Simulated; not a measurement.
Program: an electronic-structure code.

input.yaml

```yaml
crystal:
  lattice:
    - [0.0, 5.43, 5.43]
    - [5.43, 0.0, 5.43]
    - [5.43, 5.43, 0.0]
  atoms:
    - { symbol: Si, position: [0.01254782, 0.00548527, -0.00805656] }
    - { symbol: Si, position: [0.13117496, 0.13220943, 0.11787887] }
    - { symbol: Si, position: [0.01211007, 0.00562362, 0.48918107] }
    - { symbol: Si, position: [0.11263661, 0.14061074, 0.6227912] }
    - { symbol: Si, position: [0.00549163, 0.5056348, -0.00601836] }
    - { symbol: Si, position: [0.13279892, 0.63245716, 0.11363312] }
    - { symbol: Si, position: [0.0123048, 0.51291954, 0.48689595] }
    - { symbol: Si, position: [0.13276217, 0.63249386, 0.62016939] }
    - { symbol: Si, position: [0.50459046, 0.0046169, -0.00463216] }
    - { symbol: Si, position: [0.64228419, 0.14173011, 0.10354165] }
    - { symbol: Si, position: [0.46966272, -0.02945077, 0.52982414] }
    - { symbol: Si, position: [0.64183277, 0.1416137, 0.61241064] }
    - { symbol: Si, position: [0.50585881, 0.51201847, -0.00790601] }
    - { symbol: Si, position: [0.63208642, 0.63119633, 0.11796611] }
    - { symbol: Si, position: [0.50584824, 0.51188017, 0.48924671] }
    - { symbol: Si, position: [0.63996267, 0.61349742, 0.62279274] }
    - { symbol: B, position: [0.64768924, 0.14852622, 0.35171771] }
magnetization:
  spin_polarized: true
basis:
  ecutwfc: 420.0
kpoints:
  mp_grid: { grid: [2, 2, 2] }
hamiltonian:
  xc: lda
  pseudopotentials: { kind: paw, paw: { folder: soft_1 } }
scf:
  occupations: { method: fermi_dirac, width: 0.05 }
  lower_state_search: "off"
  max_iter: 90
neb:
  images: 3
  f_tol: 0.05
  max_iterations: 8
  order_check: false
  spring: 0.05
  optimiser: fire
  final_atoms:
    - { symbol: Si, position: [0.01254782, 0.00548527, -0.00805656] }
    - { symbol: Si, position: [0.13117496, 0.13220943, 0.11787887] }
    - { symbol: Si, position: [0.01211007, 0.00562362, 0.48918107] }
    - { symbol: Si, position: [0.11263661, 0.14061074, 0.6227912] }
    - { symbol: Si, position: [0.00549163, 0.5056348, -0.00601836] }
    - { symbol: Si, position: [0.13279892, 0.63245716, 0.11363312] }
    - { symbol: Si, position: [0.0123048, 0.51291954, 0.48689595] }
    - { symbol: Si, position: [0.13276217, 0.63249386, 0.62016939] }
    - { symbol: Si, position: [0.50459046, 0.0046169, -0.00463216] }
    - { symbol: Si, position: [0.64228419, 0.14173011, 0.10354165] }
    - { symbol: Si, position: [0.46966272, -0.02945077, 0.52982414] }
    - { symbol: Si, position: [0.64183277, 0.1416137, 0.61241064] }
    - { symbol: Si, position: [0.50585881, 0.51201847, -0.00790601] }
    - { symbol: Si, position: [0.63208642, 0.63119633, 0.11796611] }
    - { symbol: Si, position: [0.50584824, 0.51188017, 0.48924671] }
    - { symbol: Si, position: [0.63996267, 0.61349742, 0.62279274] }
    - { symbol: B, position: [0.64768924, 0.14852622, 0.35171771] }
```

Command:

```bash
$ dft run input.yaml --threads 2 --pin off --max-ram 5120MiB --backend cpu --events-out ev --progress --plain --runs-dir out
```

What happens when this is run?

The program refused the input.

```
Error: invalid value for `neb.final_atoms`: is identical to crystal.atoms — the two endpoints must differ for a path to exist
```

Run time: the LDA path search behind this (17 atoms in its input) lasted 0.03 s of wall time on 2 threads of Arm Neoverse V2. The host was shared with other jobs. The program was a development build.
